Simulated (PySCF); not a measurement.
**Pd(PH3)3(CO): 2 charge schemes on one density**

Compound: Pd(PH3)3(CO), CH9OP3Pd (singlet state).
Structure used (PBE0-D3(BJ)/def2-SVP), in Å, numbered top down from 1:
```xyz
15
CH9OP3Pd angstrom
Pd    -0.310   -0.492   -0.203
P     -0.200   -0.338    2.163
H      0.479    0.712    2.851
H      0.387   -1.379    2.940
H     -1.378   -0.249    2.960
P      1.948   -0.402   -0.907
H      2.828   -1.497   -0.665
H      2.879    0.589   -0.474
H      2.289   -0.280   -2.286
P     -1.248    1.581   -0.880
H     -2.603    1.909   -0.581
H     -1.338    1.944   -2.255
H     -0.734    2.845   -0.463
C     -1.248   -2.048   -0.871
O     -1.783   -2.971   -1.285
```

Density: PBE0/pcSseg-1 (def2-TZVP on Pd) (PySCF); schemes: Mulliken and ESP-fitted. Geometry: PBE0-D3(BJ)/def2-SVP; no solvent, vibrations or thermal averaging. Atoms past krypton carry effective core potentials; spin–orbit coupling is left out.

Q: Which atoms carry the lowest charge in the Mulliken and ESP-fitted schemes?

A: The schemes don't all agree: Mulliken O15 (-0.230); ESP-fitted Pd1 (-0.791).

Q: At which atom do the 2 schemes differ most?

A: At Pd1: from -0.791 (ESP-fitted) to -0.171 e (Mulliken), 0.620 e apart.

Q: What partial charge does each atom carry?

A: In e:

| atom | environment | Mulliken | ESP-fitted |
| --- | --- | --- | --- |
| Pd1 | palladium bonded to C and 3 P | -0.171 | -0.791 |
| P2 | phosphorus bonded to Pd and 3 H | -0.099 | +0.299 |
| H3 | hydrogen on P2 | +0.054 | -0.030 |
| H4 | hydrogen on P2 | +0.064 | -0.018 |
| H5 | hydrogen on P2 | +0.064 | -0.019 |
| P6 | phosphorus bonded to Pd and 3 H | -0.099 | +0.321 |
| H7 | hydrogen on P6 | +0.065 | -0.022 |
| H8 | hydrogen on P6 | +0.054 | -0.036 |
| H9 | hydrogen on P6 | +0.064 | -0.024 |
| P10 | phosphorus bonded to Pd and 3 H | -0.100 | +0.305 |
| H11 | hydrogen on P10 | +0.065 | -0.019 |
| H12 | hydrogen on P10 | +0.064 | -0.020 |
| H13 | hydrogen on P10 | +0.054 | -0.032 |
| C14 | carbon bonded to O and Pd | +0.150 | +0.321 |
| O15 | oxygen bonded to C | -0.230 | -0.235 |

Mean size of the charges over all atoms: ESP-fitted 0.166 e, Mulliken 0.093 e. Each set sums to the total charge, 0, to within 0.001 e. The Mulliken scheme counts on each atom the diagonal of the density matrix times the overlap matrix over that atom's basis functions. The ESP scheme fits charges at the nuclei, held to the total charge, to the electrostatic potential on points at 1.4 to 2.0 times the van der Waals radii.

Q: Sum the charges by element, for elements with more than one atom.

A: 
```csv
element,atoms,Mulliken,ESP-fitted
P,3,-0.298,+0.925
H,9,+0.548,-0.219
```

These values come from a run that also computed NMR shieldings. Time: 44 s of wall time (grids of density and orbitals included); peak memory 1.1 GiB. Hardware: an Arm Neoverse V1 with one thread, shared host with 64 logical CPUs at a one-minute load of 31.
